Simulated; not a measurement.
Reaction (ligand exchange at the Al–Cl bond): `C=[CH][AlH][Cl]` + NH₃ → `C=[CH][AlH][NH2]` + HCl

Program: an electronic-structure code. Geometries: PBE0-D4/def2-TZVP. ΔE: electronic, gas phase. CCSD(T)/CBS is the MP2 limit (def2-TZVPP, def2-QZVPP) plus CCSD(T) − MP2 in def2-TZVPP, frozen cores. This one scheme is used for every species. Each species was taken in one conformer, which may not be the lowest.

```json
{"species": "`C=[CH][AlH][Cl]`", "MP2/def2-TZVPP energy (Eh)": "-780.16934"}
{"species": "NH₃", "MP2/def2-TZVPP energy (Eh)": "-56.45581"}
{"species": "`C=[CH][AlH][NH2]`", "MP2/def2-TZVPP energy (Eh)": "-376.29261"}
{"species": "HCl", "MP2/def2-TZVPP energy (Eh)": "-460.30264"}
```

(1) Work out ΔE.

Largest T1 diagnostic among the species: 0.012.

Answers

(1) ΔE = (-376.29261) + (-460.30264) − (-780.16934) − (-56.45581) = 0.02990 Eh = +18.8 kcal/mol. CCSD(T)/CBS gives +18.7 kcal/mol.

Leaving LDA and LC-ωPBE aside and taking each functional with its dispersion term where it has one, the values, not all of them listed here, spread over 2.1 kcal/mol, from BLYP-D4 to r2SCAN0-D4. LDA lies −1.6 kcal/mol from PBE without D4. From PBE to PBE0 (25 % exact exchange), in def2-TZVPP and without D4, ΔE moves by +0.9 kcal/mol. In def2-TZVPP, CCSD(T) changes the Hartree–Fock value by −2.6 kcal/mol (the triples alone add −0.1 kcal/mol) and MP2 changes it by −1.9 kcal/mol.

Wall-clock times of runs on species here (2 to 10 atoms): BLYP-D4/def2-TZVPP single point (4 runs), 0.2 to 3.2 s each; PBE0-D4/def2-TZVP vibrational analysis (4 runs), 1.5 s to 2.6 min each. They ran on 2 threads of AMD EPYC 7R13 or Arm Neoverse V1 (where recorded). Some hosts were shared, so the times are rough. The program was a development build.
